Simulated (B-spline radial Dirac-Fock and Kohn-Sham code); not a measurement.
**Auger parameter of polonium: the M5 level and its strongest M5-NN line**

Model: multi-electron Dirac-Fock with separately optimised hole states, Breit and Lamb-shift corrections added in first order. Program: a B-spline atomic structure program. The modified Auger parameter α′ is the binding energy plus the kinetic energy of the Auger electron; it does not depend on the energy zero. For free ions it tends to fall with charge, since less charge screens the final holes.

```
species           configuration  binding 3d5/2 (eV)  Auger line  kinetic (eV)  α′ (eV)
     Po  [Xe] 4f14 5d10 6s2 6p4              2688.3    N6N7 J=6        2277.2   4965.6
     Po  [Xe] 4f14 5d10 6s1 6p5              2690.3    N6N7 J=6        2275.4   4965.7
    Po⁺  [Xe] 4f14 5d10 6s2 6p3              2697.8    N6N7 J=6        2266.5   4964.3
   Po²⁺  [Xe] 4f14 5d10 6s2 6p2              2708.3    N6N7 J=6        2254.9   4963.2
   Po³⁺  [Xe] 4f14 5d10 6s2 6p1              2719.7    N6N7 J=6        2242.5   4962.3
   Po⁴⁺      [Xe] 4f14 5d10 6s2              2732.0    N6N7 J=6        2229.5   4961.5
   Po⁵⁺      [Xe] 4f14 5d10 6s1              2746.6    N6N7 J=6        2214.2   4960.8
   Po⁶⁺          [Xe] 4f14 5d10              2761.8    N6N7 J=6        2198.4   4960.2
```

Values without a named source are computed, but for edge energies of neutral atoms, which are taken from tables.
